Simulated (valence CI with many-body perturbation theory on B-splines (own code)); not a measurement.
# Level structure of Lr30+

Method: configuration interaction combined with many-body perturbation theory (CI+MBPT): five valence electrons over a frozen Dirac-Fock core [Xe] 4f14, radial functions for each j: 7 s, 7 p, 8 d, 6 f, 4 g, 1 h, with the one-electron correlation potential Σ1 (screened to all orders), the two-electron term Σ2, the three-electron term Σ3, Breit, model QED; selected single and double excitations, second order for the rest, scaled by the run's own slope (own B-spline code, finite nucleus).

No measured spectrum was set against this ion. As an estimate, large intervals hold to a few tenths of a per cent, small ones and those within an open d or f shell to about a per cent. Among the levels kept, up to 250 cm⁻¹ of a level comes from second order outside the variational space, and about a tenth of that is noise between levels of different J, which matters for small intervals. Excitations out of the core, of the other parity, are not computed and may begin above about 106 eV (a cautious bound); beyond it only levels of the ground parity were kept, without lifetimes.

Levels 1 to 38 of 38, with energies above the lowest level, (5d3/2^4 5d5/2) J=5/2. "Leading %" is the weight of the configuration and term that name the level; weights of strongly mixed levels are sums over their largest components and can fall short. In the jj column 3d3/2^4 stands for four electrons in 3d with j = 3/2. Lifetimes count E1, E2, E3, M1 and M2 decay at the calculated energies, and are blank where another channel may lead or the interval is too uncertain; long ones can be off by a factor of two.

| No. | Configuration | Term | J | E (cm⁻¹) | Leading % | Leading jj | Second component | Lifetime |
| --- | --- | --- | --- | --- | --- | --- | --- | --- |
| 1 | 5d⁵ | ²D | 5/2 | 0 | 26 | 5d3/2^4 5d5/2 (98 %) | 24 % 5d⁵ ⁴P |  |
| 2 | 5d⁵ | ⁶S | 5/2 | 152720 | 34 | 5d3/2^3 5d5/2^2 (96 %) | 22 % 5d⁵ ²F | 8.74 μs |
| 3 | 5d⁵ | ⁴G | 7/2 | 178620 | 31 | 5d3/2^3 5d5/2^2 (99 %) | 24 % 5d⁵ ²F | 18.1 μs |
| 4 | 5d⁵ | ⁴D | 3/2 | 181920 | 39 | 5d3/2^3 5d5/2^2 (99 %) | 27 % 5d⁵ ⁴P | 8.46 μs |
| 5 | 5d⁵ | ²H | 11/2 | 185180 | 45 | 5d3/2^3 5d5/2^2 (99 %) | 31 % 5d⁵ ⁴G |  |
| 6 | 5d⁵ | ²G | 9/2 | 194470 | 34 | 5d3/2^3 5d5/2^2 (98 %) | 25 % 5d⁵ ⁴G | 6.13 ms |
| 7 | 5d⁵ | ²D | 5/2 | 201630 | 36 | 5d3/2^3 5d5/2^2 (97 %) | 24 % 5d⁵ ⁴D | 322 μs |
| 8 | 5d⁵ | ⁴P | 1/2 | 209230 | 37 | 5d3/2^3 5d5/2^2 (95 %) | 33 % 5d⁵ ²S | 1.33 ms |
| 9 | 5d⁵ | ²F | 7/2 | 211040 | 40 | 5d3/2^3 5d5/2^2 (98 %) | 36 % 5d⁵ ²G | 446 μs |
| 10 | 5d⁵ | ²D | 3/2 | 248600 | 63 | 5d3/2^3 5d5/2^2 (94 %) | 19 % 5d⁵ ⁴F | 89.2 μs |
| 11 | 5d⁵ | ⁶S | 5/2 | 329300 | 37 | 5d3/2^2 5d5/2^3 (95 %) | 26 % 5d⁵ ²D | 4.26 μs |
| 12 | 5d⁵ | ⁴D | 7/2 | 348870 | 52 | 5d3/2^2 5d5/2^3 (99 %) | 42 % 5d⁵ ⁴G | 7.51 μs |
| 13 | 5d⁵ | ⁴G | 11/2 | 353250 | 50 | 5d3/2^2 5d5/2^3 (99 %) | 49 % 5d⁵ ²I | 11.2 μs |
| 14 | 5d⁵ | ⁴G | 9/2 | 355970 | 63 | 5d3/2^2 5d5/2^3 (98 %) | 35 % 5d⁵ ²G | 11.2 μs |
| 15 | 5d⁵ | ⁴D | 1/2 | 362770 | 78 | 5d3/2^2 5d5/2^3 (98 %) | 18 % 5d⁵ ²S | 6.02 μs |
| 16 | 5d⁵ | ²I | 13/2 | 367230 | 100 | 5d3/2^2 5d5/2^3 (100 %) |  | 54.7 μs |
| 17 | 5d⁵ | ⁴P | 3/2 | 368510 | 53 | 5d3/2^2 5d5/2^3 (98 %) | 35 % 5d⁵ ⁴F | 4.39 μs |
| 18 | 5d⁵ | ²F | 5/2 | 370050 | 42 | 5d3/2^2 5d5/2^3 (98 %) | 32 % 5d⁵ ⁴D | 7.87 μs |
| 19 | 5d⁵ | ²H | 9/2 | 384620 | 52 | 5d3/2^2 5d5/2^3 (99 %) | 48 % 5d⁵ ⁴F | 6.70 μs |
| 20 | 5d⁵ | ²G | 7/2 | 388230 | 61 | 5d3/2^2 5d5/2^3 (99 %) | 35 % 5d⁵ ²F | 21.9 μs |
| 21 | 5d⁵ | ⁴F | 5/2 | 390670 | 65 | 5d3/2^2 5d5/2^3 (98 %) | 26 % 5d⁵ ²D | 6.38 μs |
| 22 | 5d⁵ | ²D | 3/2 | 391630 | 83 | 5d3/2^2 5d5/2^3 (94 %) | 15 % 5d⁵ ⁴D | 16.0 μs |
| 23 | 5d⁵ | ⁴P | 1/2 | 404420 | 47 | 5d3/2^2 5d5/2^3 (91 %) | 42 % 5d⁵ ²P | 8.71 μs |
| 24 | 5d⁵ | ²G | 7/2 | 407140 | 48 | 5d3/2^2 5d5/2^3 (98 %) | 32 % 5d⁵ ²F | 12.4 μs |
| 25 | 5d⁵ | ²G | 9/2 | 425170 | 80 | 5d3/2^2 5d5/2^3 (98 %) | 11 % 5d⁵ ²H | 22.6 μs |
| 26 | 5d⁵ | ²P | 3/2 | 453500 | 74 | 5d3/2^2 5d5/2^3 (98 %) | 23 % 5d⁵ ²D | 21.0 μs |
| 27 | 5d⁵ | ²D | 5/2 | 463780 | 80 | 5d3/2^2 5d5/2^3 (96 %) | 9 % 5d⁵ ²F | 12.5 μs |
| 28 | 5d⁵ | ⁴P | 5/2 | 530480 | 34 | 5d3/2 5d5/2^4 (97 %) | 26 % 5d⁵ ²F | 2.77 μs |
| 29 | 5d⁵ | ²F | 7/2 | 550960 | 29 | 5d3/2 5d5/2^4 (99 %) | 27 % 5d⁵ ⁴F | 4.04 μs |
| 30 | 5d⁵ | ⁴D | 3/2 | 555930 | 31 | 5d3/2 5d5/2^4 (98 %) | 29 % 5d⁵ ²D | 3.26 μs |
| 31 | 5d⁵ | ²H | 11/2 | 557840 | 54 | 5d3/2 5d5/2^4 (99 %) | 26 % 5d⁵ ²I | 5.13 μs |
| 32 | 5d⁵ | ²G | 9/2 | 569840 | 50 | 5d3/2 5d5/2^4 (98 %) | 19 % 5d⁵ ⁴F | 5.68 μs |
| 33 | 5d⁵ | ²D | 5/2 | 579060 | 58 | 5d3/2 5d5/2^4 (96 %) | 23 % 5d⁵ ²F | 5.11 μs |
| 34 | 5d⁵ | ²G | 7/2 | 585550 | 50 | 5d3/2 5d5/2^4 (98 %) | 36 % 5d⁵ ²F | 5.62 μs |
| 35 | 5d⁵ | ²P | 1/2 | 597830 | 44 | 5d3/2 5d5/2^4 (95 %) | 38 % 5d⁵ ²S | 5.52 μs |
| 36 | 5d⁵ | ²D | 3/2 | 634380 | 74 | 5d3/2 5d5/2^4 (96 %) | 15 % 5d⁵ ²P | 4.33 μs |
| 37 | 5d⁵ | ²D | 5/2 | 749610 | 37 | 5d5/2^5 (97 %) | 24 % 5d⁵ ²F | 2.39 μs |
| 38 | 5d⁴6s | ⁴P | 1/2 | 1561300 | 43 | 5d3/2^4 6s (98 %) | 18 % 5d⁴6s ⁶D |  |

The ionisation energy to 5d⁴ ³P0 of the next ion comes out as 924.18 eV (NIST: 922 ± 4 eV (theoretical)). All 38 levels together are meant to be complete up to 853300 cm⁻¹.

Cost: the run behind this took 15 min (wall time) on one thread of Intel Xeon at 2.3 GHz. The host was shared with other jobs, which can slow a run.
